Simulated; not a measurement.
The same hydrogenolysis along the group F, Br, I.

Computed with an electronic-structure code on PBE0-D4/def2-TZVP structures; ΔE is electronic, products minus reactants. CBS: MP2 limit from def2 TZ/QZ plus the TZ coupled-cluster correction, frozen cores. Small cases extrapolate CCSD(T) itself. Functionals use def2-TZVPP. Elements past krypton have def2 core potentials. For Br, I outer-core shells are correlated without core-valence functions, which leaves a few kJ/mol of doubt a bond. Scalar relativity is left out up to krypton. Each species was taken in one conformer, which may not be the lowest.

```tsv
reaction	HF/CBS(def2) (kJ/mol)	ωB97X-V (kJ/mol)	PBE0-D4 (kJ/mol)
`CC[SiH2]F` + H₂ → `F[SiH3]` + `CC`	-47	-22	-19
`CC[SiH2]Br` + H₂ → `[SiH3]Br` + `CC`	-49	-23	-20
`CC[SiH2]I` + H₂ → `[SiH3]I` + `CC`	-50	-24	-21
```

(1) Give the CCSD(T)/CBS values in the same order. (Best estimate.)

Largest T1 diagnostic: 0.011, for `F[SiH3]`.

Extrapolated directly: `CC[SiH2]F` + H₂ → `F[SiH3]` + `CC`.

## Answers

(1) The calculation gave: -19, -19, -19 kJ/mol.

Wall-clock times of runs on species here: PBE0-D4/def2-TZVP vibrational analysis (7 runs), 0.15 s to 1.9 min each. They ran on 2 to 4 threads of various AMD EPYC, Arm Neoverse and Intel Xeon processors (where recorded), plus one NVIDIA H100 GPU for one of the runs. Some shared hosts and GPUs; development build.
